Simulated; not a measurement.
Problem. The rutherfordium ion Rf5+, configuration [Rn] 5f13 (the NIST ground configuration). Method: Dirac Kohn-Sham, PBE, spin-unpolarised, spherical densities, point nucleus; open shells fill j = l - 1/2 first; computed with a radial shooting solver on a logarithmic mesh with Libxc functionals. Some entries of the table are withheld. Estimate them.

orbital,occ.,eigenvalue (Ry),<r^2> (bohr^2),r(max) (bohr)
1s1/2,2,-11601.35,0.0001798,0.006307
2s1/2,2,-2279.443,0.002595,0.03963
2p1/2,2,(1),0.001733,0.02710
2p3/2,4,(2),0.002888,0.03777
3s1/2,2,-600.1103,0.01696,0.1130
3p1/2,2,(3),0.01505,0.1038
3p3/2,4,(4),0.02106,0.1247
3d3/2,4,-390.6381,0.01555,0.09488
3d5/2,6,-367.3128,0.01710,0.1002
4s1/2,2,-166.6860,0.07692,0.2504
4p1/2,2,-151.0617,0.07566,0.2456
4p3/2,4,-116.2545,0.1007,0.2846
4d3/2,4,-92.62387,0.09711,0.2708
4d5/2,6,-86.62242,0.1045,0.2813
4f5/2,6,-55.49580,0.09257,0.2329
4f7/2,8,-53.79046,0.09593,0.2374
5s1/2,2,-42.78561,0.3082,0.5054
5p1/2,2,(5),0.3262,0.5144
5p3/2,4,(6),0.4340,0.5904
5d3/2,4,-17.52332,0.5120,0.6193
5d5/2,6,-16.15944,0.5541,0.6423
6s1/2,2,-9.81726,1.405,1.040
6p1/2,2,-7.72737,1.675,1.113
6p3/2,4,-6.06446,2.340,1.312
5f5/2,6,-5.62037,0.9511,0.7310
5f7/2,7,-5.38938,1.002,0.7460

Solution. 
(1) 2p1/2 eigenvalue (Ry): -2204.212
(2) 2p3/2 eigenvalue (Ry): -1674.254
(3) 3p1/2 eigenvalue (Ry): -566.3913
(4) 3p3/2 eigenvalue (Ry): -440.3903
(5) 5p1/2 eigenvalue (Ry): -36.21963
(6) 5p3/2 eigenvalue (Ry): -26.88168

The run behind this took 0.2 s of wall time on one thread (processor not recorded).
